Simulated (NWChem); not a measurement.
System: C2HCl2 cation

```xyz
5

Cl     0.2599    -2.0800     0.0000
C     -0.2427    -0.6026     0.0000
C     -0.6789     0.6214     0.0000
Cl     0.3247     1.9804     0.0000
H     -1.7783     0.7561     0.0000
```
Atoms are numbered in this order, from 1.

All runs: NWChem. Pople sets run with spherical d functions. Coordinates come from a PBE0/def2-SVP optimisation. Static field.

Question: Predict the results for LDA (Slater exchange, VWN5)/6-31+G*. Quantities: isotropic polarisability (bohr³); anisotropy (bohr³).

Answer: The isotropic polarisability (bohr³) comes out as 44.2 and the anisotropy (bohr³) is 52.7.
